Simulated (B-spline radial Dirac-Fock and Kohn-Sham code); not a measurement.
# K emission of Cm²⁺

System: curium as Cm²⁺ in the configuration [Rn] 5f8.

These are calculated numbers from a radial B-spline solver; the model is independent-particle rates on relativistic LDA orbitals of the hole state (multipoles up to L = 3, Coulomb Auger matrix elements, transition energies from Dirac-Fock).

| line | multipole | energy (eV) | rate (s⁻¹) | share (%) |
| --- | --- | --- | --- | --- |
| K-L1 | M1 | 103698.1 | 2.60e+14 | 0.159 |
| K-L2 | E1 | 104577.8 | 4.93e+16 | 30.1 |
| K-L3 | E1 | 109260.2 | 7.74e+16 | 47.3 |
| K-M1 | M1 | 121885.0 | 8.37e+13 | 0.0512 |
| K-M2 | E1 | 122283.6 | 8.88e+15 | 5.43 |
| K-M3 | E1 | 123383.6 | 1.77e+16 | 10.8 |
| K-M4 | E2 | 124003.3 | 3.45e+14 | 0.211 |
| K-M5 | E2 | 124218.3 | 3.84e+14 | 0.235 |
| K-N1 | M1 | 126538.8 | 2.49e+13 | 0.0152 |
| K-N2 | E1 | 126721.4 | 2.25e+15 | 1.37 |
| K-N3 | E1 | 127016.9 | 4.67e+15 | 2.86 |
| K-N4 | E2 | 127306.0 | 1.05e+14 | 0.0640 |
| K-N5 | E2 | 127359.5 | 1.17e+14 | 0.0716 |
| K-O2 | E1 | 127915.7 | 5.66e+14 | 0.346 |
| K-O3 | E1 | 127987.9 | 1.17e+15 | 0.715 |
| K-O5 | E2 | 128111.0 | 2.56e+13 | 0.0157 |
| K-P2 | E1 | 128197.1 | 9.79e+13 | 0.0598 |
| K-P3 | E1 | 128209.0 | 1.84e+14 | 0.112 |

The listed lines hold 100.0 % of the radiative rate. The radiative width is 108 eV in the length form and 110 eV in the velocity form; the two differ because the transition energies are not eigenvalue differences of the potential that gave the orbitals. Kα2/Kα1 is 0.637 and Kβ/Kα is 0.289.
